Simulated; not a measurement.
Species: Cm I. Configuration: [Rn] 5f7 6d1 7s2. All-electron calculation, Dirac Kohn-Sham, BLYP, spin-unpolarised, spherical densities, point nucleus; open shells fill j = l - 1/2 first. Program: a radial shooting solver on a logarithmic mesh with Libxc functionals.

Unscreened Slater integrals over Kohn-Sham orbitals (cm^-1). Large and small components are both included. Empty in this configuration: 6d5/2.

integral,value
"F0(6d3/2,6d3/2)",64887
"F2(6d3/2,6d3/2)",32272
"F0(6d3/2,7s1/2)",56165
"G2(6d3/2,7s1/2)",22282
"F0(6d3/2,5f7/2)",83689
"F2(6d3/2,5f7/2)",25392
"G3(6d3/2,5f7/2)",11281
"G5(6d3/2,5f7/2)",8307.7
"F0(6d3/2,5f5/2)",84076
"F2(6d3/2,5f5/2)",24743
"G1(6d3/2,5f5/2)",14624
"G3(6d3/2,5f5/2)",10502
"F0(6d3/2,6d5/2)",61844
"F2(6d3/2,6d5/2)",30452
"G2(6d3/2,6d5/2)",30351
"G4(6d3/2,6d5/2)",19509
"F0(7s1/2,7s1/2)",51466
"F0(7s1/2,5f7/2)",65492
"G3(7s1/2,5f7/2)",3856.1
"F0(7s1/2,5f5/2)",65678
"G3(7s1/2,5f5/2)",3553.3
"F0(7s1/2,6d5/2)",54292
"G2(7s1/2,6d5/2)",23187
"F0(5f7/2,5f7/2)",159160
"F2(5f7/2,5f7/2)",77660
"F4(5f7/2,5f7/2)",50269
"F6(5f7/2,5f7/2)",36754
"F0(5f7/2,5f5/2)",161740
"F2(5f7/2,5f5/2)",79060
"F4(5f7/2,5f5/2)",51225
"G2(5f7/2,5f5/2)",78951
"G4(5f7/2,5f5/2)",51169
"G6(5f7/2,5f5/2)",37433
"F0(5f7/2,6d5/2)",77557
"F2(5f7/2,6d5/2)",21771
"F4(5f7/2,6d5/2)",11044
"G1(5f7/2,6d5/2)",12785
"G3(5f7/2,6d5/2)",9106.4
"G5(5f7/2,6d5/2)",6725.3
"F0(5f5/2,5f5/2)",164430
"F2(5f5/2,5f5/2)",80586
"F4(5f5/2,5f5/2)",52281
"F0(5f5/2,6d5/2)",77871
"F2(5f5/2,6d5/2)",21154
"F4(5f5/2,6d5/2)",10560
"G1(5f5/2,6d5/2)",11582
"G3(5f5/2,6d5/2)",8421.9
"G5(5f5/2,6d5/2)",6264.7
"F0(6d5/2,6d5/2)",59160
"F2(6d5/2,6d5/2)",29063
"F4(6d5/2,6d5/2)",18620

The calculation behind this took 2.6 s (wall time) on one thread (processor not recorded).
